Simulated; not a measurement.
The gradient vanishes at this geometry of H4O2Si2 (point group Cs).

```xyz
8

Si    -1.1962    -0.2350    -0.1264
O      1.0513     1.9114     1.3211
O      2.1803    -0.1633    -0.1895
Si     0.9043     0.6645     0.4412
H     -1.8971    -0.6054     1.1378
H     -1.9657     0.8136    -0.8582
H     -1.0410    -1.4459    -0.9925
H      1.9642    -0.9398    -0.7334
```
Charge 0, spin multiplicity 1.

### Question
A frequency calculation with PBE/def2-TZVP, restricted follows. What does it show?

### Answer
Minimum. Harmonic wavenumbers (cm⁻¹): 42, 136, 224, 266, 373, 423 (the lowest ones). Another start of this set ends 207.1 kJ/mol lower at this level (O1[SiH2]O[SiH2]1; D2h).
